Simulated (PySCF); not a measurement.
Lowest empty level (eV) of eight compounds of closed-shell metals: PBE beside PBE0, computed with PySCF for isolated molecules in the bases named; differences from unrounded values. The eight are the first of their class met in an unordered collection, after screening for sound electronic states; none was chosen by its value. Each molecule has one DFT geometry for both levels.

```json
[
 {"molecule": "C₂H₆MgS, SMILES C[S][Mg][CH3]", "basis": "def2-TZVP", "PBE0": "-0.90", "PBE": "-1.56", "difference": "-0.67"},
 {"molecule": "C₂H₆AlCl, SMILES C[CH2][AlH][Cl]", "basis": "def2-TZVP", "PBE0": "-1.18", "PBE": "-1.95", "difference": "-0.77"},
 {"molecule": "Al(F)2(OSiH3) (AlF2H3OSi), SMILES [Al]([O][SiH3])([F])[F]", "basis": "def2-TZVP", "PBE0": "-1.31", "PBE": "-2.20", "difference": "-0.89"},
 {"molecule": "Al(AsH2)(F)(OH) (AlAsFH3O), SMILES [OH][Al]([F])[AsH2]", "basis": "def2-TZVP", "PBE0": "-0.80", "PBE": "-1.59", "difference": "-0.80"},
 {"molecule": "Ga(F)2(OH)(SH2) (F2GaH3OS), SMILES S.[OH][Ga]([F])[F] (of its parts, which are bonded in the computed structure), neutral, multiplicity 1", "basis": "def2-TZVP", "PBE0": "-0.82", "PBE": "-1.82", "difference": "-1.00"},
 {"molecule": "Ga(H)2(Me)(OH2) (CH₇GaO), SMILES O.[CH3][GaH2] (of its parts, which are bonded in the computed structure), neutral, multiplicity 1", "basis": "def2-TZVPD", "PBE0": "-0.85", "PBE": "-1.62", "difference": "-0.77"},
 {"molecule": "Ga(H)(Br)(OMe) (CH4BrGaO), SMILES C[O][GaH][Br]", "basis": "def2-TZVP", "PBE0": "-1.21", "PBE": "-1.97", "difference": "-0.76"},
 {"molecule": "Al(F)(Br)(vinyl) (C2H3AlBrF), SMILES C=[CH][Al]([F])[Br]", "basis": "def2-TZVP", "PBE0": "-1.59", "PBE": "-2.47", "difference": "-0.88"}
]
```

PBE lies below PBE0 in 8 and above it in 0 of the eight; the mean signed difference is -0.82 and the largest -1.00 eV.
